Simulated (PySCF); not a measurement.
**Unknowns**

Computed data (PySCF 2.14.0 with density-fitted response routines): structure optimised with GFN2-xTB, GIAO PBE0/pcSseg-1 shieldings, J: B3LYP/pcJ-1. One conformer, non-relativistic Hamiltonian, rapidly exchanging positions averaged, no solvent model.

Shifts are taken against calculated references (same method and geometry level): TMS for 1H, 13C. Multiplet labels drop J under 1 Hz and among equivalent protons, and merge close values. Unscaled 3J(H,H) run several per cent high. Where no couplings were computed, multiplicities follow the n + 1 count of equivalent neighbours, and m marks all less simple cases (inequivalent or close neighbours, rings, F or P nearby). Shifts are as computed. Against solution values, carbons near 30 ppm lie about +3 ppm off and those near 130 ppm about +5 ppm. Of 1211 compounds with measured shifts, 218 miss one by over three times the rms of a fit or turn the order of signals round; such compounds aren't used in these exercises.

**Question.** C7H8N2O. 1H NMR (400 MHz, computed): δ 8.47 (s, 1H), 6.83 (d, 1H), 5.05 (m, 1H), 4.56 (m, 1H), 4.54 (m, 1H), 1.45 (d, 3H). 13C{1H} NMR (computed): δ 161.5 (CH), 160.1 (CH), 118.7 (C), 115.6 (C), 64.7 (CH), 56.8 (CH2), 20.1 (CH3). What is it?

**Answer.** `InChI=1S/C7H8N2O/c1-6-2-7(3-8)4-9(6)5-10/h2,5-6H,4H2,1H3/t6-/m1/s1`. The formula gives 5 degrees of unsaturation (1 ring in the answer). 7 carbon signals for 7 carbons: no two carbons are equivalent. Carbon types of the structure: 2 × C, 3 × CH, 1 × CH2, 1 × CH3, which accounts for all hydrogens. δC 160.1: alkene CH; as expected for a trigonal carbon in a double bond. δC 118.7: nitrile carbon; this is the usual window of a C≡N carbon, which has no attached hydrogen. δC 115.6: fully substituted alkene carbon; as expected for a trigonal carbon in a double bond. δC 64.7: allylic sp3 CH bonded to N; deshielded by the electronegative neighbour.

This is the structure that produced the data.

**Question.** C4H4O. 1H NMR (500 MHz, computed): δ 9.48 (q, J = 1.4 Hz, 1H), 2.27 (d, J = 1.4 Hz, 3H). 13C{1H} NMR (computed): δ 180.9 (CH), 102.9 (C), 85.9 (C), 5.3 (CH3). What is it?

**Answer.** 2-butynal (CC#CC=O). The formula gives 3 degrees of unsaturation (no ring in the answer). 4 carbon signals for 4 carbons: no two carbons are equivalent. Carbon types of the structure: 2 × C, 1 × CH, 1 × CH3, which accounts for all hydrogens. δC 180.9: aldehyde carbonyl carbon; low-lying n→π* states of the double bond to the heteroatom give a large paramagnetic term (-244 ppm). δC 102.9, 85.9: alkyne carbon; sp carbons lie upfield of alkene carbons because the cylindrical π system leaves one tensor component strongly shielded. δC 5.3: propargylic methyl carbon; a saturated carbon with 1 carbon neighbour and no heteroatom attached. δH 9.48: hydrogen on an aldehyde carbonyl carbon; the C=O anisotropy and electron withdrawal place aldehyde protons far downfield.

The data come from this structure; uniqueness wasn't tested.

Wall time of the runs: PBE0/pcSseg-1 NMR shielding (2 runs, 9 to 18 atoms), 6 to 36 s each; B3LYP/pcJ-1 indirect spin-spin coupling (9 atoms), 22 s. They ran on one thread (processor not recorded). This isn't a like-for-like benchmark.
